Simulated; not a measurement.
Reactions of C₂H₈BN (`CBCN`).

Program: an electronic-structure code. Geometries: PBE0-D4/def2-TZVP. ΔE: electronic, gas phase. CCSD(T)/CBS adds triple-zeta CCSD(T) − MP2 to the extrapolated MP2 energy (def2 sets, frozen cores). This one scheme is used for every species. Double bonds are as drawn, so ΔE can hold a change between cis and trans. Functionals use def2-TZVPP. B3LYP here is the variant with VWN-RPA as its local correlation; programs differ in this. def2 core potentials past Kr. For I, In outer-core shells are correlated without core-valence functions, which leaves a few kJ/mol of doubt a bond. One conformer a species, not always the lowest.

| reaction | PBE0-D4 (kJ/mol) | CCSD/CBS(def2) (kJ/mol) | B3LYP-D4 (kJ/mol) |
| --- | --- | --- | --- |
| `CBCN` + H₂ → `CBC` + NH₃ | -107 | -112 | -107 |
| `CBCN` + `C=C(Cl)I` → `NCBCl` + `C=C(C)I` | -137 | -140 | -135 |
| `CBCN` + `N=CO` → `N=COCN` + `BC` | 83 | 83 | 77 |
| `CBCN` + `CCC(O)=S` → `CBCC(O)=S` + `CCN` | -19 | -16 | -17 |
| `CBCN` + `O[SiH2]S[SiH2]F` → `CB(O)CN` + `F[SiH2]S[SiH3]` | -44 | -38 | -41 |
| `CBCN` + `NC[SiH](O)O` → `NBCN` + `CC[SiH](O)O` | -164 | -168 | -167 |
| `CBCN` + `CO[SiH2]F` → `CBO[SiH2]F` + `CCN` | -192 | -200 | -194 |
| `CBCN` + CH₃SH → `CBCSC` + NH₃ | -45 | -45 | -44 |
| `CBCN` + `[CH3][InH]/[CH]=C\F` → `NCB/C=C/F` + `[CH3][InH][CH3]` | -8 | -3 | -7 |
| `CBCN` + `OCCCS` → `CBCCO` + `NCCS` | -13 | -12 | -13 |

Problem. Give the CCSD(T)/CBS values in the same order. (An estimate is asked.)

Solution. The calculation gave: -109, -139, 81, -17, -40, -168, -200, -48, -4, -13 kJ/mol.

Largest T1 diagnostic: 0.015, for `CBCC(O)=S`.

Wall times of runs on species here (2 to 14 atoms): PBE0-D4/def2-TZVPP single point (29 runs), 0.05 to 8.5 s each; PBE0-D4/def2-TZVP vibrational analysis (20 runs), 0.15 s to 8.5 min each. They ran on 2 to 4 threads of various AMD EPYC, Arm Neoverse and Intel Xeon processors (where recorded). Some hosts were shared, and the program was a development build.
